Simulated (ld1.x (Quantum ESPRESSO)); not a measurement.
# Configuration tests for I (PAW)

ld1.x (Quantum ESPRESSO) 7.5 input, shortened:

```
&input
   title='I', zed=53., rel=1, dft='PZ', iswitch=3,
   config='[Kr] 4d10 5s1.75 5p5.25'
 /
 &inputp
   pseudotype=3, lpaw=.true., tm=.true., lloc=-1, rcloc=1.75,
   nlcc=.false.,
   which_augfun='BG', rmatch_augfun=1.15
 /
6
5S  1  0   1.75   0.00  1.40  1.65  0.0
5S  1  0   0.00   0.60  1.40  1.65  0.0
5P  2  1   5.25   0.00  1.60  2.05  0.0
5P  2  1   0.00   1.00  1.60  2.05  0.0
4D  3  2  10.00   0.00  1.15  1.45  0.0
4D  3  2   0.00  -3.25  1.15  1.45  0.0
 &test
   configts(1)='4d10 5s1.75 5p5.25'
 /
```

Energies are relative to the spin-unpolarised reference configuration 4d10 5s1.75 5p5.25; without spin polarisation the order of configurations can differ from experiment. Not all tests gave a result: test run stopped at test 4 of 9 (negative rho).

```
valence configuration  charge  ΔE all-electron (eV)  error AE − PS (meV)
         4d10 5s2 5p5       0                -2.609                 +0.3
         4d10 5s2 5p4      +1                 8.696                 -0.9
         4d10 5s2 5p3      +2                28.760                 +1.6
```

The run behind this took 2.7 s of wall time on one thread (processor not recorded).
